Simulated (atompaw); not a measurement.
## Sr (Z = 38): PAW (atompaw) pseudisation with PBE, scalar-relativistic reference atom.

| Item | Value |
| --- | --- |
| Element | strontium (Sr) |
| Generator | atompaw 4.2.0.5 |
| Type | PAW |
| Functional | PBE |
| Relativity | scalar-relativistic |
| Frozen core | [Ar] 3d10 |
| Valence charge | 10 |
| Reference configuration | 4s2 4p6 4d0 5s2 5p0 |
| Partial waves | 4s (bound): rc 2.05 bohr; 5s (bound): rc 3.00 bohr; 4p (bound): rc 2.45 bohr; 5p (bound, empty): rc 3.00 bohr; 4d (bound, empty): rc 2.30 bohr; 4d channel at 1.65 Ry: rc 2.30 bohr |
| Local potential | vpsmatchnc scheme with l = 3 at 0 Ry, radius 2.80 bohr |
| Core correction | smooth core density matched at 1.70 bohr |
| Augmentation charge | besselshape compensation charge, radius 2.65 bohr; PAW radius 3.00 bohr; waves and projectors: custom rrkj vanderbiltortho |

(1) Does the generator finish with these settings?

Results:

(1) No. atompaw 4.2.0.5 stopped with "atompaw: The overlap operator has at least one negative eigenvalue!": the overlap operator built from these waves and projectors is not positive definite.

The atompaw run behind this lasted 6.8 s of wall time on one thread (processor not recorded).
